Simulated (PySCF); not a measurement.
Ga2(mu-OMe)2(Cl)4 (C₂H₆Cl₄Ga₂O₂), SMILES C[O][Ga]([Cl])[Cl].C[O][Ga]([Cl])[Cl] (of the two monomers; the molecule is their bridged dimer), neutral, multiplicity 1.

Coordinates come from a r2SCAN-D4/def2-SVP optimisation. The isomer is the one that the SMILES or the coordinates give; other isomers of the formula were not compared. Other conformers were not sampled.

Two levels are set side by side: TDA-PBE/def2-SVP (PySCF) and TDA-ωB97X/def2-SVP (PySCF). Vertical, same geometry. The lowest singlet is HOMO→LUMO 99 % with PBE and HOMO−1→LUMO 69 %, HOMO→LUMO+2 24 % with the other functional; states are paired by order. Differences are taken from unrounded values.

```tsv
quantity	TDA-ωB97X
lowest singlet excitation (eV)	7.34
lowest triplet excitation (TDA) (eV)	6.85
first bright state (f over 0.05) (eV)	7.68
its oscillator strength	0.15
```

Problem. What does TDA-PBE give, and how far is it from TDA-ωB97X? (The exact figures need the calculation; the answer reports its results.)

Solution. 
```
quantity                               TDA-PBE  TDA-PBE minus TDA-ωB97X
-------------------------------------  -------  -----------------------
lowest singlet excitation (eV)            5.44                    -1.89
lowest triplet excitation (TDA) (eV)      5.26                    -1.59
first bright state (f over 0.05) (eV)     5.79                    -1.89
its oscillator strength                   0.07                    -0.08
```

A lower first singlet is the usual sign of a functional without exact exchange. Differences between two approximate levels are no errors against the true value.

Rough cost on one machine, each run with all the roots and properties that it gave: TDA-ωB97X against TDA-PBE about 5 times.
